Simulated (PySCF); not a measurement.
**NMR problem set**

One conformer, rapidly exchanging positions averaged, relativity neglected, no solvent. Shieldings: GIAO PBE0/pcSseg-1; GFN2-xTB geometry; PySCF 2.14.

Chemical shifts δ = σref − σ; 1H and 13C vs TMS, all at this level. Splittings of carbon signals by F and P are missing where no couplings were computed. Where no couplings were computed, multiplicities follow the n + 1 count of equivalent neighbours, and m marks all less simple cases (inequivalent or close neighbours, rings, F or P nearby). Shifts are as computed. Against solution values, carbons near 30 ppm lie about +3 ppm off and those near 130 ppm about +5 ppm. Of 1211 compounds with measured shifts, 218 miss one by over three times the rms of a fit or turn the order of signals round; such compounds aren't used in these exercises.

Q: C₅H₈O₂. 1H NMR (400 MHz, computed): δ 6.98 (m, 1H), 6.32 (m, 1H), 6.20 (m, 1H), 4.24 (q, 2H), 1.38 (t, 3H). 13C{1H} NMR (computed): δ 172.3 (C), 140.2 (CH2), 136.7 (CH), 63.9 (CH2), 16.1 (CH3). Identify the compound.

A: SMILES C=CC(=O)OCC. The formula gives 2 degrees of unsaturation (no ring in the answer). 5 carbon signals for 5 carbons: no two carbons are equivalent. Carbon types of the structure: 1 × C, 1 × CH, 2 × CH2, 1 × CH3, which accounts for all hydrogens. δC 172.3: ester carbonyl carbon; it is a carbonyl in resonance with an O or N lone pair, the region of acids, esters and amides. δC 140.2: β carbon of a C=C–C=O unit; conjugation with the carbonyl draws π density from the β position. δC 136.7: α carbon of a C=C–C=O unit; the olefinic region. δC 63.9: sp3 CH2 bonded to O; pulled downfield by the heteroatom.

This is the structure that produced the data.

Q: C₄H₇F. 1H NMR (600 MHz, computed): δ 1.60 (m, 3H), 1.07 (m, 2H), 0.33 (m, 2H). 13C{1H} NMR (computed): δ 77.3, 23.6, 13.6. What is it?

A: `CC1(F)CC1`. The formula gives 1 degree of unsaturation (1 ring in the answer). 3 carbon signals for 4 carbons: some carbons are equivalent by symmetry or fast rotation. Carbon types of the structure: 1 × C, 2 × CH2, 1 × CH3, which accounts for all hydrogens. δC 77.3, 13.6: three-membered-ring carbon. δC 23.6: methyl carbon; saturated and bonded to C and H only. δH 1.60: hydrogen on a methyl carbon. δH 1.07, 0.33: hydrogen on a three-membered-ring carbon; cyclopropane-type protons are shielded by the ring.

The shifts were computed for this structure.

Of two timed runs behind this (PBE0/pcSseg-1 NMR shielding; inputs of 12 to 15 atoms), the shorter took 7.9 s of wall time and the longer 18 s, on one thread of Arm Neoverse V1. The hosts were shared with other jobs.
